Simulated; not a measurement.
Isolated molecules relaxed with PBE0-D4/def2-TZVP; ΔE leaves out vibrations. CBS: MP2 limit from def2 TZ/QZ plus the TZ coupled-cluster correction, frozen cores. Functionals use def2-TZVPP. B3LYP here is the variant with VWN-RPA as its local correlation; programs differ in this. Elements past krypton have def2 core potentials. For W outer-core shells are correlated without core-valence functions, which leaves a few kJ/mol of doubt a bond. One conformer a species, not always the lowest.

`N[Si]1(F)CS1` + `[CH3][W](=[NH])(=[NH])[F]` → `C[Si]1(F)CS1` + `[NH]=[W](=[NH])([NH2])[F]`  (redistribution)

| level | ΔE (kJ/mol) | difference from CCSD(T)/CBS |
| --- | --- | --- |
| PBE-D4 | -31.8 | -10.4 |
| r2SCAN-D4 | -27.5 | -6.1 |
| PBE0-D4 | -27.3 | -5.9 |
| B3LYP-D4 | -26.1 | -4.7 |
| ωB97X-V | -26.7 | -5.3 |
| ωB97M-V | -24.4 | -3.0 |
| B2PLYP | -24.6 | -3.2 |
| PBE | -31.9 | -10.5 |
| r2SCAN | -27.5 | -6.1 |
| PBE0 | -27.4 | -6.0 |
| B3LYP | -26.4 | -5.0 |
| HF/def2-TZVPP | -16.7 | 4.7 |
| MP2/def2-TZVPP | -21.2 | 0.2 |
| SCS-MP2/def2-TZVPP | -20.5 | 0.9 |
| CCSD/def2-TZVPP | -19.7 | 1.7 |
| CCSD(T)/def2-TZVPP | -22.1 | -0.7 |
| HF/def2-QZVPP | -15.4 | 6.0 |
| MP2/def2-QZVPP | -20.4 | 1.0 |
| SCS-MP2/def2-QZVPP | -19.6 | 1.8 |
| HF/CBS(def2) | -15.2 | 6.2 |
| MP2/CBS(def2) | -20.6 | 0.8 |
| CCSD/CBS(def2) | -19.1 | 2.3 |
| CCSD(T)/CBS | -21.4 | 0 |

Largest T1 diagnostic among the species: 0.020.

In def2-TZVPP, CCSD(T) changes the Hartree–Fock value by −5.4 kJ/mol (the triples alone add −2.4 kJ/mol) and MP2 changes it by −4.6 kJ/mol. From PBE to PBE0 (25 % exact exchange), in def2-TZVPP and without D4, ΔE moves by +4.5 kJ/mol.

CCSD(T)/CBS has its own doubt, a few kJ/mol and more with outer-core shells, so smaller differences from it don't rank the levels.

Wall times of runs on species here (9 to 10 atoms): PBE-D4/def2-TZVPP single point (4 runs), 2.5 to 2.9 s each; B3LYP-D4/def2-TZVPP single point (4 runs), 4.2 to 5.5 s each; wB97X-V/def2-TZVPP single point (4 runs), 6.5 to 10 s each; wB97M-V/def2-TZVPP single point (4 runs), 9.5 to 14 s each; PBE0-D4/def2-TZVP relaxation (4 runs), 23 to 41 s each; CCSD(T)/def2-TZVPP single point (4 runs), 86 s to 6 min each. They ran on 4 threads of Arm Neoverse V1 or Intel Xeon Platinum 8259CL. The hosts were shared, and the program was a development build.
